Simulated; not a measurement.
Match the barriers

Saddle point of CH₃BBrFO, singlet (CH₃BBrFO ([CH3][O][B]([F])[Br]) → CH₂BFO ([F][B]1[CH2][O]1) + HBr; bonds formed: B1–C4, Br2–H5; bonds broken: B1–Br2, C4–H5), PBE0-D4/def2-TZVP structure:

```tsv
atom	x (Å)	y (Å)	z (Å)
B1	-0.2297	-0.6464	0.4364
Br2	1.9298	-1.2225	-0.5471
O3	-0.1954	0.3837	1.2968
C4	-0.3657	0.8452	-0.0860
H5	0.6548	-0.2683	-0.8032
F6	-0.8429	-1.8065	0.4170
H7	0.4227	1.5238	-0.4043
H8	-1.3735	1.1909	-0.3095
```

Program: an electronic-structure code. Basis: def2-TZVPP, with def2-QZVPP for the basis limit. Cores are frozen in the correlated methods. Filled d shells of the heavier atoms are correlated. The def2 sets are not built for correlating such inner shells, so the correlated values are less sure here. Extrapolation: Hartree–Fock as exp(−7.88 √X), correlation as X^−2.97. Four methods, as single points on the PBE0-D4 structures, gave these electronic barriers from the start structure: 2.837, 3.228, 3.488, 4.300 eV.

The methods were, in alphabetical order, CCSD(T), HF, PBE0-D4, SPW92. Which gave which? (Judge from chemistry; the calculation decides.)

By the calculation: SPW92 2.837; PBE0-D4 3.228; CCSD(T) 3.488; HF 4.300 eV. For comparison, CCSD(T) at an estimated basis limit (MP2 extrapolated from triple and quadruple zeta, plus CCSD(T) − MP2 in triple zeta) gives 3.476 eV.

No T1 diagnostic of these runs exceeds 0.012.

Labels in which every atom is bracketed show which atoms are joined, not bond orders.

For scale, one of the runs: CCSD(T)/def2-TZVPP, 214 basis functions, launched by `dft run in.yaml --threads 4 --pin off --events-out ev --progress --plain --max-ram 9574MiB`. Hardware: 4 CPU threads of an Intel Xeon, shared host. Wall time 2 min; peak host memory 3.5 GiB.
